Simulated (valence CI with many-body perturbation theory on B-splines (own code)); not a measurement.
**E1 line list for Sg²⁺**

Method: configuration interaction combined with many-body perturbation theory (CI+MBPT): four valence electrons over a frozen Dirac-Fock core [Rn] 5f14, a basis of 7 s, 7 p, 8 d, 6 f, 4 g, 1 h functions for each j, with the one-electron correlation potential Σ1, the two-electron term Σ2, the three-electron term Σ3, Breit, model QED; selected CI, second order for the rest, scaled by the run's own slope (own B-spline code, finite nucleus).

No measured levels were compared; by estimate terms of the open shell hold to 2 to 4 % of their energy, and close levels can change places; different configurations can be misplaced against each other by 1,000 to 8,000 cm⁻¹. Among the levels kept, up to 410 cm⁻¹ of a level comes from second order outside the variational space, and about a tenth of that is noise between levels of different J, which matters for small intervals.

Lines 151 to 200 of 564 in falling wavelength, among levels below 99276 cm⁻¹, chosen from the strongest by gf and those to the six lowest levels. Wavelengths and rates use the calculated energies, so an error of 2000 cm⁻¹ moves a line at 181.3 nm by 3.6 % and its rate by three times that or more. Electric multipoles are in the length gauge, E1 and E2 with the static RPA response of the core. Weak lines are less certain than strong ones. Lines between different terms over intervals too small for the method are left out, as are lines whose strength nearly cancels. Where a level lies close to another of its J and parity, the split of strength between their lines is uncertain. The highest levels of a list are the least certain.

Levels are named by their leading jj configuration (3d3/2^4 stands for four electrons in 3d with j = 3/2), which in mixed levels can hold well under half, so a name can repeat and another be missing. Letters in brackets count levels of one name in rising energy.

```tsv
λ vac (nm)	Upper	Lower	A (s⁻¹)	S (a.u.)
181.3	(6d3/2^2 6d5/2 7p3/2) J=2 [d]	(6d3/2 6d5/2^2 7s) J=3 [e]	6.63e+07	9.74e-01
181.3	(6d3/2^2 6d5/2 7p1/2) J=1 [a]	(6d3/2^4) J=0 [a]	2.98e+07	2.63e-01
181.0	(6d3/2 6d5/2 7s 7p3/2) J=3 [g]	(6d3/2 6d5/2^2 7s) J=3 [f]	6.36e+07	1.30e+00
180.9	(6d3/2 6d5/2^2 7p1/2) J=4 [c]	(6d3/2 6d5/2^2 7s) J=5 [a]	1.50e+08	3.94e+00
180.4	(6d3/2^2 6d5/2 7p1/2) J=2 [b]	(6d3/2^2 7s^2) J=2	9.77e+07	1.42e+00
180.4	(6d3/2 6d5/2 7s 7p1/2) J=4 [b]	(6d3/2^2 6d5/2 7s) J=4 [a]	6.60e+07	1.72e+00
180.1	(6d3/2 6d5/2^2 7p1/2) J=2 [a]	(6d3/2 6d5/2^2 7s) J=3 [a]	3.15e+08	4.54e+00
180.0	(6d3/2^2 6d5/2 7p3/2) J=4 [c]	(6d5/2^3 7s) J=4 [a]	3.45e+07	8.93e-01
179.9	(6d3/2 6d5/2 7s 7p1/2) J=1 [c]	(6d3/2^2 6d5/2^2) J=2 [a]	1.99e+08	1.71e+00
179.9	(6d3/2 6d5/2^2 7p1/2) J=2 [a]	(6d3/2^2 6d5/2^2) J=2 [b]	7.96e+07	1.14e+00
179.5	(6d3/2^2 6d5/2 7p1/2) J=1 [a]	(6d3/2^3 7s) J=2	1.49e+08	1.27e+00
179.4	(6d3/2 6d5/2 7s 7p1/2) J=1 [b]	(6d3/2^2 6d5/2 7s) J=2 [b]	3.25e+08	2.78e+00
179.4	(6d3/2^2 6d5/2 7p3/2) J=2 [c]	(6d3/2 6d5/2^2 7s) J=3 [c]	7.00e+07	9.96e-01
179.2	(6d3/2^2 6d5/2 7p1/2) J=2 [c]	(6d3/2 6d5/2^2 7s) J=3 [d]	1.04e+08	1.48e+00
179.1	(6d3/2^2 7s 7p3/2) J=2 [a]	(6d3/2^2 6d5/2 7s) J=2 [b]	1.13e+08	1.60e+00
179.1	(6d3/2 6d5/2 7s 7p3/2) J=4 [d]	(6d3/2 6d5/2^2 7s) J=5 [c]	7.26e+07	1.85e+00
178.4	(6d3/2 6d5/2 7s 7p3/2) J=5 [b]	(6d3/2 6d5/2^2 7s) J=5 [c]	6.69e+07	2.06e+00
178.3	(6d3/2^2 6d5/2 7p1/2) J=2 [c]	(6d3/2 6d5/2^2 7s) J=2 [b]	2.37e+08	3.32e+00
178.1	(6d5/2^2 7s 7p1/2) J=2	(6d3/2^2 6d5/2 7s) J=3 [b]	1.89e+08	2.63e+00
177.8	(6d3/2^3 7p3/2) J=2	(6d3/2^2 6d5/2^2) J=2 [a]	8.59e+07	1.19e+00
177.8	(6d3/2^2 6d5/2 7p3/2) J=2 [a]	(6d3/2^2 6d5/2^2) J=3 [a]	1.20e+08	1.66e+00
177.2	(6d3/2 6d5/2 7s 7p3/2) J=3 [c]	(6d3/2 6d5/2^2 7s) J=4 [b]	7.11e+07	1.37e+00
177.1	(6d3/2 6d5/2 7s 7p3/2) J=6	(6d3/2 6d5/2^2 7s) J=6	1.05e+08	3.73e+00
177.0	(6d3/2 6d5/2^2 7p1/2) J=3 [e]	(6d3/2 6d5/2^2 7s) J=3 [e]	1.22e+08	2.34e+00
176.5	(6d3/2 6d5/2 7s 7p1/2) J=2 [d]	(6d3/2^3 6d5/2) J=1	6.54e+07	8.87e-01
176.4	(6d3/2^2 6d5/2 7p3/2) J=4 [a]	(6d3/2^2 6d5/2^2) J=4 [a]	9.17e+07	2.24e+00
176.2	(6d3/2 6d5/2^2 7p1/2) J=5 [a]	(6d3/2^2 6d5/2 7s) J=4 [b]	6.04e+07	1.79e+00
176.0	(6d3/2^2 6d5/2 7p1/2) J=3 [c]	(6d3/2 6d5/2^2 7s) J=3 [a]	1.16e+08	2.19e+00
175.8	(6d3/2 6d5/2^2 7p1/2) J=3 [e]	(6d5/2^3 7s) J=4 [a]	5.38e+07	1.01e+00
175.7	(6d3/2^2 6d5/2 7p3/2) J=2 [d]	(6d3/2 6d5/2^2 7s) J=3 [d]	2.68e+08	3.59e+00
175.7	(6d3/2 6d5/2^2 7p1/2) J=5 [b]	(6d3/2^2 6d5/2^2) J=4 [a]	4.97e+07	1.46e+00
175.6	(6d3/2^2 7s 7p3/2) J=4	(6d3/2^2 6d5/2 7s) J=4 [b]	3.51e+07	8.44e-01
175.3	(6d3/2^2 7s 7p1/2) J=2 [c]	(6d3/2^3 7s) J=1	6.06e+07	8.06e-01
175.2	(6d3/2^2 6d5/2 7p3/2) J=3 [a]	(6d3/2^2 6d5/2^2) J=4 [a]	6.65e+07	1.24e+00
174.9	(6d3/2^2 7s 7p1/2) J=1 [c]	(6d3/2^3 7s) J=2	1.98e+08	1.57e+00
174.9	(6d3/2^2 6d5/2 7p3/2) J=5 [a]	(6d3/2^2 6d5/2^2) J=5	1.28e+08	3.72e+00
174.7	(6d3/2 6d5/2 7s 7p3/2) J=5 [a]	(6d3/2 6d5/2^2 7s) J=5 [a]	1.39e+08	4.04e+00
174.3	(6d3/2^3 7p3/2) J=3	(6d3/2^2 6d5/2 7s) J=4 [b]	8.00e+07	1.47e+00
174.3	(6d3/2 6d5/2^2 7p1/2) J=4 [a]	(6d3/2^2 6d5/2 7s) J=5	9.23e+07	2.17e+00
174.2	(6d3/2^3 7p3/2) J=2	(6d3/2^2 6d5/2 7s) J=3 [b]	9.73e+07	1.27e+00
173.9	(6d3/2^2 6d5/2 7p1/2) J=2 [b]	(6d3/2^3 7s) J=2	2.30e+07	2.99e-01
173.8	(6d3/2^2 6d5/2 7p1/2) J=3 [b]	(6d3/2^2 6d5/2^2) J=2 [a]	8.20e+07	1.49e+00
173.7	(6d3/2^2 6d5/2 7p1/2) J=3 [a]	(6d3/2^3 7s) J=2	1.50e+08	2.72e+00
173.7	(6d3/2^2 6d5/2 7p1/2) J=1 [a]	(6d3/2^3 7s) J=1	1.30e+08	1.01e+00
173.6	(6d3/2 6d5/2 7s 7p1/2) J=2 [b]	(6d3/2^2 6d5/2 7s) J=3 [a]	2.33e+08	3.01e+00
173.5	(6d3/2 6d5/2 7s 7p3/2) J=3 [g]	(6d3/2^2 6d5/2^2) J=4 [b]	1.25e+08	2.26e+00
173.3	(6d3/2^2 6d5/2 7p1/2) J=1 [b]	(6d3/2^3 6d5/2) J=1	2.47e+08	1.90e+00
173.3	(6d3/2^2 6d5/2 7p3/2) J=4 [a]	(6d3/2 6d5/2^2 7s) J=3 [b]	7.13e+07	1.65e+00
173.2	(6d3/2 6d5/2 7s 7p3/2) J=3 [c]	(6d3/2 6d5/2^2 7s) J=3 [c]	1.24e+08	2.23e+00
173.0	(6d3/2 6d5/2^2 7p1/2) J=4 [b]	(6d3/2 6d5/2 7s^2) J=4	9.38e+07	2.16e+00
```

Cost: the run behind this took 5.1 min on one thread of Intel Xeon at 2.3 GHz. The host was shared with other jobs.
